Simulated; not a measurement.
Consider the ligand exchange at the Si–O bond: `[SiH3]OC1=CS1` + `[OH][Al]([OH])[F]` → `[OH][Al]([F])[O][SiH3]` + `OC1=CS1`.

Calculated with an electronic-structure code (gas phase, PBE0-D4/def2-TZVP geometries, no zero-point term in ΔE). CBS: MP2 limit from def2 TZ/QZ plus the TZ coupled-cluster correction, frozen cores. DFT in def2-TZVPP. B3LYP here is the variant with VWN-RPA as its local correlation; programs differ in this. Each species was taken in one conformer, which may not be the lowest.

Problem. Is it downhill or uphill in electronic energy at CCSD(T)/CBS, and by how much? (Estimate.)

Solution. The program gave: Downhill: ΔE = -14.4 kJ/mol.

Problem. What do these levels give: PBE-D4, ωB97X-V, PBE, r2SCAN, PBE0, B3LYP, CCSD/def2-TZVPP, HF/def2-QZVPP, MP2/def2-QZVPP, HF/CBS(def2), MP2/CBS(def2), CCSD/CBS(def2)? (An estimate is asked.)

Solution. Computed: PBE-D4 -11.1, ωB97X-V -16.6, PBE -13.7, r2SCAN -16.0, PBE0 -17.8, B3LYP -17.9, CCSD/def2-TZVPP -18.1, HF/def2-QZVPP -29.1, MP2/def2-QZVPP -11.8, HF/CBS(def2) -29.2, MP2/CBS(def2) -11.1, CCSD/CBS(def2) -17.2 kJ/mol.

Largest T1 diagnostic among the species: 0.013.

In def2-TZVPP, CCSD(T) changes the Hartree–Fock value by +12.8 kJ/mol (the triples alone add +2.8 kJ/mol) and MP2 changes it by +16.2 kJ/mol. The D4 term adds +4.2 kJ/mol with B3LYP and +2.2 kJ/mol with PBE0; it sums over pairs of atoms, weighted by their polarisabilities, and B3LYP, whose exchange is more repulsive, gets the larger term.

Wall-clock times of runs on species here (6 to 9 atoms): PBE-D4/def2-TZVPP single point (4 runs), 1.8 to 2.3 s each; wB97X-V/def2-TZVPP single point (4 runs), 5.5 to 7 s each; PBE0-D4/def2-TZVP relaxation (4 runs), 20 to 45 s each; PBE0-D4/def2-TZVP vibrational analysis (3 runs), 61 to 81 s each. They ran on 2 to 4 threads of Arm Neoverse V1 or Arm Neoverse V2 (where recorded). Some hosts were shared with other jobs. The program was a development build.
